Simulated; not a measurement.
Gas-phase electronic energies from the program, PBE0-D4/def2-TZVP geometries. CCSD(T)/CBS is the MP2 limit (def2-TZVPP, def2-QZVPP) plus CCSD(T) − MP2 in def2-TZVPP, frozen cores. This one scheme is used for every species. DFT in def2-TZVPP. B3LYP here is the variant with VWN-RPA as its local correlation; programs differ in this. HSE06 is defined as in plane-wave codes. Scalar relativity is left out up to krypton. One conformer a species, not always the lowest.

Reaction (cleavage of the Zn–B bond): `[BH2][Zn][OH]` + NH₃ → `[NH2][Zn][OH]` + BH₃

(1) Is it downhill or uphill in electronic energy at CCSD(T)/CBS, and by how much? (Best estimate.)

(2) What do these levels give: B97M-V, PBE0-D4, r2SCANh-D4, HSE06-D4, BHLYP-D4, r2SCAN, PBE0, B3LYP, CAM-B3LYP, MP2/def2-SVP, CCSD/def2-TZVPP, HF/CBS(def2)? (An estimate is asked.)

Largest T1 diagnostic among the species: 0.017.

Results:

(1) The program gave: Downhill: ΔE = -0.18 eV.

(2) Computed: B97M-V -0.06, PBE0-D4 -0.07, r2SCANh-D4 -0.11, HSE06-D4 -0.07, BHLYP-D4 -0.17, r2SCAN -0.10, PBE0 -0.07, B3LYP -0.12, CAM-B3LYP -0.16, MP2/def2-SVP -0.16, CCSD/def2-TZVPP -0.19, HF/CBS(def2) -0.28 eV.

From PBE to PBE0 (25 % exact exchange), in def2-TZVPP and without D4, ΔE moves by −0.05 eV. At CCSD(T), def2-SVP lies +0.11 eV from the extrapolated value and def2-TZVPP −0.01 eV.

Wall times of runs on species here (4 to 6 atoms): CCSD(T)/def2-SVP single point (2 runs), 0.3 to 0.51 s each on 2 threads; PBE0-D4/def2-TZVP vibrational analysis (4 runs), 3.5 to 65 s each on 2 to 4 threads. They ran on AMD EPYC 7R13 or Arm Neoverse V1 (where recorded). Some hosts were shared, so the times are rough. The program was a development build.
